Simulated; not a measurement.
Reaction (substitution at a C–Si bond): `C=C[Si@@H](O)[Si@@H](O)F` + `BNC` → `BN(C)C=C` + `O[SiH2][SiH](O)F`

Program: an electronic-structure code. Geometries: PBE0-D4/def2-TZVP. ΔE: electronic, gas phase. CBS: MP2 limit from def2 TZ/QZ plus the TZ coupled-cluster correction, frozen cores. Functionals use def2-TZVPP. B3LYP here is the variant with VWN-RPA as its local correlation; programs differ in this. Each species was taken in one conformer, which may not be the lowest.

`C=C[Si@@H](O)[Si@@H](O)F`:

Z-matrix (Å, degrees):
```
Si
C 1 1.850
Si 1 2.351 2 110.3
O 1 1.654 2 106.5 3 -119.3
H 1 1.493 2 110.3 3 119.4
C 2 1.331 1 122.9 3 112.4
H 2 1.089 1 118.3 3 -66.7
O 3 1.639 1 107.4 2 71.6
F 3 1.610 1 108.7 2 -169.2
H 3 1.490 1 115.9 2 -52.0
H 4 0.958 1 117.5 2 173.2
H 6 1.086 2 121.4 1 1.0
H 6 1.086 2 122.0 1 -179.5
H 8 0.959 3 118.9 1 -167.3
```

`BNC`:

Cartesian coordinates in Å:
```
B -0.339 -1.367 -0.009
N 0.358 -0.213 -0.320
C 0.083 1.122 0.158
H -1.277 -1.295 0.733
H 0.018 -2.404 -0.490
H 1.148 -0.270 -0.943
H -0.780 1.090 0.822
H 0.931 1.532 0.715
H -0.143 1.805 -0.667
```

`BN(C)C=C`:

Cartesian coordinates in Å:
```
B 0.027 1.357 -1.324
N 0.080 0.328 -0.379
C 1.171 -0.624 -0.332
C -0.925 0.168 0.574
C -0.978 -0.769 1.517
H -0.905 2.105 -1.302
H 0.911 1.456 -2.122
H 0.801 -1.644 -0.475
H 1.682 -0.581 0.634
H 1.881 -0.390 -1.121
H -1.711 0.910 0.487
H -0.218 -1.529 1.642
H -1.816 -0.787 2.200
```

`O[SiH2][SiH](O)F`:

```xyz
10

O     0.763   -1.600   -0.065
Si   -0.302   -0.641   -0.911
Si   -0.275    1.277    0.449
O     0.320    0.785    1.891
F     0.680    2.374   -0.220
H     0.981   -2.465   -0.414
H    -1.649   -1.278   -0.994
H     0.166   -0.414   -2.307
H    -1.562    1.960    0.708
H     0.878    0.002    1.862
```

Task: Is it downhill or uphill in electronic energy at CCSD(T)/CBS, and by how much? (Estimate.)

Result: The calculation gave: Uphill: ΔE = +0.35 eV.

Task: What do these levels give: PBE0-D4, ωB97M-V, PBE, r2SCAN, B3LYP, MP2/def2-TZVPP, SCS-MP2/def2-TZVPP, CCSD(T)/def2-TZVPP, MP2/def2-QZVPP, SCS-MP2/def2-QZVPP, MP2/CBS(def2), CCSD/CBS(def2)? (An estimate is asked.)

Result: The calculation gave: PBE0-D4 0.31, ωB97M-V 0.35, PBE 0.31, r2SCAN 0.31, B3LYP 0.34, MP2/def2-TZVPP 0.31, SCS-MP2/def2-TZVPP 0.32, CCSD(T)/def2-TZVPP 0.33, MP2/def2-QZVPP 0.32, SCS-MP2/def2-QZVPP 0.34, MP2/CBS(def2) 0.32, CCSD/CBS(def2) 0.36 eV.

Largest T1 diagnostic among the species: 0.013.

In def2-TZVPP, CCSD(T) changes the Hartree–Fock value by −0.06 eV (the triples alone add −0.02 eV) and MP2 changes it by −0.08 eV.

Wall-clock times of runs on species here (9 to 14 atoms): PBE0-D4/def2-TZVPP single point (4 runs), 0.85 to 2.6 s each on 2 to 4 threads, plus one NVIDIA H100 GPU for one of the runs; wB97M-V/def2-TZVPP single point (4 runs), 3 to 7.5 s each on 2 to 4 threads, plus one NVIDIA H100 GPU for one of the runs; PBE0-D4/def2-TZVP relaxation (4 runs), 4.7 to 58 s each on 2 to 4 threads, plus one NVIDIA H100 GPU for one of the runs; PBE0-D4/def2-TZVP vibrational analysis (3 runs), 28 s to 2.3 min each on 4 threads. They ran on various AMD EPYC, Arm Neoverse and Intel Xeon processors (where recorded). Some hosts and some GPUs were shared with other jobs. The program was a development build.
